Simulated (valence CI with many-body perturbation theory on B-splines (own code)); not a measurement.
## Forbidden lines of Md⁵²⁺

Method: relativistic CI+MBPT: three valence electrons over a frozen Dirac-Fock core [Kr] 4d10, radial functions for each j: 8 s, 8 p, 9 d, 9 f, 6 g, 3 h, 2 i, with the one-electron correlation potential Σ1 (screened to all orders), the two-electron term Σ2, the three-electron term Σ3, Breit, model QED; selected single and double excitations, second order for the rest, scaled by the run's own slope (own B-spline code, finite nucleus).

No measured spectrum was set against this ion. As an estimate, large intervals hold to a few tenths of a per cent, small ones and those within an open d or f shell to about a per cent. Core correlation moves these levels by up to 8400 cm⁻¹, and in measured spectra 5 to 20 % of such shifts remained as error; rates that hang on mixing are uncertain with them. Only levels of the ground parity were solved; by the run's estimate the other parity begins above the list, which can be wrong where configurations are misplaced.

Lines 51 to 100 of 120 in falling wavelength, among levels below 837070 cm⁻¹, chosen from the decays that carry over 1 % of a level's rate. Wavelengths and rates use the calculated energies. S is in atomic units (e²a₀⁴ for E2 and M2, e²a₀⁶ for E3), for M1 in squared Bohr magnetons. Weak lines are less certain than strong ones. Lines between different terms over intervals too small for the method are left out, as are lines whose strength nearly cancels. The highest levels of a list are the least certain.

Levels are named by their leading jj configuration (3d3/2^4 stands for four electrons in 3d with j = 3/2), which in mixed levels can hold well under half, so a name can repeat and another be missing. Letters in brackets count levels of one name in rising energy.

```csv
λ vac (nm),Upper,Lower,Type,A (s⁻¹),S (a.u.)
52.44,(4f5/2^2 4f7/2) J=3/2 [b],(4f5/2^3) J=5/2,M1,3.98e+04,8.51e-01
52.36,(4f5/2 4f7/2^2) J=11/2 [b],(4f5/2^2 4f7/2) J=11/2 [b],M1,7.78e+04,4.97e+00
52.02,(4f5/2 4f7/2^2) J=1/2,(4f5/2^2 4f7/2) J=3/2 [b],M1,1.16e+05,1.21e+00
51.73,(4f5/2 4f7/2^2) J=1/2,(4f5/2^2 4f7/2) J=1/2,M1,1.49e+04,1.53e-01
51.07,(4f5/2 4f7/2^2) J=5/2 [a],(4f5/2^2 4f7/2) J=7/2 [b],M1,2.06e+04,6.11e-01
50.79,(4f5/2 4f7/2^2) J=13/2 [b],(4f5/2^2 4f7/2) J=11/2 [b],M1,3.40e+04,2.31e+00
50.44,(4f5/2 4f7/2^2) J=15/2,(4f5/2^2 4f7/2) J=13/2,M1,7.41e+04,5.64e+00
50.42,(4f5/2 4f7/2^2) J=9/2 [b],(4f5/2^2 4f7/2) J=7/2 [b],M1,1.50e+05,7.12e+00
50.41,(4f5/2 4f7/2^2) J=7/2 [a],(4f5/2^2 4f7/2) J=7/2 [a],M1,4.68e+04,1.78e+00
49.90,(4f5/2 4f7/2^2) J=11/2 [a],(4f5/2^2 4f7/2) J=13/2,M1,1.08e+04,5.98e-01
49.55,(4f5/2 4f7/2^2) J=7/2 [a],(4f5/2^2 4f7/2) J=5/2 [a],M1,1.21e+05,4.38e+00
48.23,(4f5/2 4f7/2^2) J=3/2 [a],(4f5/2^2 4f7/2) J=3/2 [a],M1,1.87e+05,3.11e+00
48.09,(4f5/2^2 4f7/2) J=7/2 [c],(4f5/2^2 4f7/2) J=9/2 [a],M1,7.00e+02,2.31e-02
47.64,(4f5/2 4f7/2^2) J=3/2 [a],(4f5/2^2 4f7/2) J=5/2 [a],M1,2.79e+04,4.48e-01
47.25,(4f7/2^3) J=9/2,(4f5/2 4f7/2^2) J=7/2 [a],M1,1.11e+05,4.35e+00
47.16,(4f5/2 4f7/2^2) J=3/2 [b],(4f5/2^2 4f7/2) J=3/2 [b],M1,6.15e+04,9.56e-01
46.96,(4f5/2 4f7/2^2) J=3/2 [b],(4f5/2^2 4f7/2) J=5/2 [b],M1,3.50e+04,5.38e-01
46.92,(4f5/2 4f7/2^2) J=3/2 [b],(4f5/2^2 4f7/2) J=1/2,M1,1.24e+05,1.90e+00
46.74,(4f5/2 4f7/2^2) J=9/2 [a],(4f5/2^2 4f7/2) J=9/2 [a],M1,1.66e+05,6.29e+00
46.70,(4f5/2 4f7/2^2) J=13/2 [a],(4f5/2^2 4f7/2) J=11/2 [a],M1,2.74e+05,1.45e+01
46.54,(4f7/2^3) J=9/2,(4f5/2 4f7/2^2) J=11/2 [a],M1,3.73e+04,1.39e+00
45.21,(4f5/2^2 4f7/2) J=9/2 [a],(4f5/2^3) J=9/2,M1,1.15e+05,3.93e+00
44.54,(4f5/2 4f7/2^2) J=13/2 [b],(4f5/2^2 4f7/2) J=15/2,M1,1.22e+04,5.61e-01
44.52,(4f5/2 4f7/2^2) J=5/2 [b],(4f5/2^2 4f7/2) J=3/2 [b],M1,6.06e+04,1.19e+00
44.49,(4f5/2 4f7/2^2) J=11/2 [a],(4f5/2^2 4f7/2) J=9/2 [a],M1,9.23e+04,3.62e+00
44.33,(4f5/2 4f7/2^2) J=5/2 [b],(4f5/2^2 4f7/2) J=5/2 [b],M1,1.30e+05,2.51e+00
44.31,(4f7/2^3) J=9/2,(4f5/2 4f7/2^2) J=9/2 [a],M1,1.27e+05,4.09e+00
44.04,(4f5/2 4f7/2^2) J=5/2 [a],(4f5/2^2 4f7/2) J=7/2 [a],M1,4.43e+04,8.41e-01
43.87,(4f5/2 4f7/2^2) J=5/2 [a],(4f5/2^2 4f7/2) J=3/2 [a],M1,4.89e+04,9.17e-01
43.87,(4f5/2 4f7/2^2) J=7/2 [a],(4f5/2^2 4f7/2) J=9/2 [a],M1,3.35e+03,8.38e-02
43.56,(4f5/2 4f7/2^2) J=9/2 [b],(4f5/2^2 4f7/2) J=7/2 [a],M1,1.49e+04,4.56e-01
43.50,(4f7/2^3) J=15/2,(4f5/2 4f7/2^2) J=13/2 [a],M1,2.19e+05,1.07e+01
43.38,(4f5/2 4f7/2^2) J=5/2 [a],(4f5/2^2 4f7/2) J=5/2 [a],M1,1.80e+04,3.27e-01
43.17,(4f7/2^3) J=9/2,(4f5/2^2 4f7/2) J=7/2 [c],M1,1.60e+04,4.77e-01
42.98,(4f5/2 4f7/2^2) J=17/2,(4f5/2^2 4f7/2) J=15/2,M1,7.49e+04,3.97e+00
42.76,(4f5/2^2 4f7/2) J=1/2,(4f5/2^3) J=3/2,M1,8.78e+04,5.09e-01
42.73,(4f5/2^2 4f7/2) J=5/2 [b],(4f5/2^3) J=3/2,M1,4.97e+04,8.62e-01
42.56,(4f5/2^2 4f7/2) J=3/2 [b],(4f5/2^3) J=3/2,M1,1.68e+03,1.92e-02
42.50,(4f5/2 4f7/2^2) J=5/2 [c],(4f5/2^2 4f7/2) J=7/2 [c],M1,1.01e+05,1.73e+00
41.71,(4f5/2 4f7/2^2) J=9/2 [c],(4f5/2^2 4f7/2) J=9/2 [b],M1,3.23e+04,8.68e-01
40.71,(4f5/2 4f7/2^2) J=1/2,(4f5/2^2 4f7/2) J=3/2 [a],M1,1.10e+04,5.51e-02
40.67,(4f5/2 4f7/2^2) J=5/2 [b],(4f5/2^2 4f7/2) J=7/2 [b],M1,5.72e+04,8.56e-01
40.36,(4f5/2 4f7/2^2) J=7/2 [b],(4f5/2^2 4f7/2) J=5/2 [b],M1,1.13e+05,2.20e+00
40.10,(4f5/2 4f7/2^2) J=9/2 [a],(4f5/2^2 4f7/2) J=11/2 [a],M1,2.78e+04,6.63e-01
39.91,(4f5/2 4f7/2^2) J=11/2 [b],(4f5/2^2 4f7/2) J=13/2,M1,1.20e+04,3.40e-01
39.87,(4f5/2^2 4f7/2) J=7/2 [a],(4f5/2^3) J=9/2,M1,2.76e+04,5.18e-01
38.98,(4f5/2 4f7/2^2) J=13/2 [b],(4f5/2^2 4f7/2) J=13/2,M1,3.45e+04,1.06e+00
38.43,(4f5/2 4f7/2^2) J=11/2 [a],(4f5/2^2 4f7/2) J=11/2 [a],M1,3.31e+04,8.37e-01
38.08,(4f5/2 4f7/2^2) J=7/2 [c],(4f5/2^2 4f7/2) J=9/2 [b],M1,7.43e+04,1.22e+00
37.84,(4f5/2 4f7/2^2) J=9/2 [c],(4f5/2^2 4f7/2) J=11/2 [b],M1,4.54e+04,9.12e-01
```

Cost: the calculation behind this took 76 s of wall time on one thread of Intel Xeon at 2.3 GHz. The host was shared with other jobs.
